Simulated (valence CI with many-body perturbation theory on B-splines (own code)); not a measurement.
Results of a calculation; reference values are marked as such.
# Cm¹⁴⁺: what each term of the Hamiltonian does

Method: relativistic CI+MBPT: four valence electrons over a frozen Dirac-Fock core [Xe] 4f14 5d10, a basis of 8 s, 8 p, 9 d, 9 f, 6 g, 3 h, 2 i functions for each j, with the one-electron correlation potential Σ1 (screened to all orders), the two-electron term Σ2, the three-electron term Σ3, Breit, model QED; selected single and double excitations, second order for the rest, scaled by the run's own slope (own B-spline code, finite nucleus).

No measured levels were compared; by estimate terms of the open shell hold to a few per cent of their energy, and close levels can change places; configurations with another count of f electrons can be misplaced by thousands of cm⁻¹. Core correlation moves these levels by up to 30000 cm⁻¹, and in measured spectra 5 to 20 % of such shifts remained as error; rates that hang on mixing are uncertain with them.

Each rung adds one term. CI alone is the Dirac-Coulomb CI over the frozen core; QED comes last and gives the full result, which names the levels. Energies are above (6s^2 6p1/2^2) J=0 on the same rung, in cm⁻¹. A blank means that the level has no clear partner on that rung.

Levels are named by their leading jj configuration (3d3/2^4 stands for four electrons in 3d with j = 3/2), which in mixed levels can hold well under half, so a name can repeat and another be missing.

```csv
Level,CI alone,+ Σ1,+ Σ2,+ Σ3,+ Breit,Full
(5f5/2 6s^2 6p1/2) J=3,63583,65354,52557,52312,48744,48158
(5f5/2 6s^2 6p1/2) J=2,72076,73903,60722,60425,56823,56231
(5f7/2 6s^2 6p1/2) J=3,83443,86154,73020,72866,68813,68295
(5f7/2 6s^2 6p1/2) J=4,85515,88263,75984,75303,71155,70627
(5f5/2^2 6s^2) J=4,145587,148998,121748,121785,114758,113590
(5f5/2^2 6s^2) J=2,153776,157241,130328,130418,123470,122319
(5f5/2 5f7/2 6s^2) J=5,158743,163057,136117,136132,128622,127519
(5f5/2 5f7/2 6s^2) J=3,164373,168713,141701,141765,134331,133232
(5f5/2 5f7/2 6s^2) J=4,164695,169008,142532,142561,135135,134041
(5f7/2^2 6s^2) J=6,169750,174640,147729,147735,139937,138882
(5f5/2 5f7/2 6s^2) J=2,,,152848,153220,146215,145186
(5f5/2^2 6s^2) J=0,179429,183227,154683,154852,147852,146716
(5f7/2^2 6s^2) J=4,178458,183754,157805,157912,149987,148960
(5f5/2 5f7/2 6s^2) J=1,,,156603,156996,151144,150275
(5f5/2 5f7/2 6s^2) J=6,188736,193527,164866,164901,157172,156109
(5f7/2^2 6s^2) J=2,195380,200653,173054,173300,165542,164513
(6s^2 6p1/2 6p3/2) J=1,,,170733,170711,167452,167310
(6s^2 6p1/2 6p3/2) J=2,,,177407,177414,175028,175017
(5f7/2^2 6s^2) J=0,224726,230017,204932,205039,197486,196463
```

Question: How does the ionisation energy move along the ladder, and which term matters most?

Answer: CI alone 248.62, + Σ1 251.14, + Σ2 250.77, + Σ3 250.73, + Breit 250.38, + QED 250.37 eV. The largest step is Σ1, 2.52 eV. NIST lists 253 ± 12 eV (theoretical).

Time and hardware: the run behind this took 7.3 min of wall time on one thread of Intel Xeon at 2.3 GHz. The host was shared, so the time is rough.
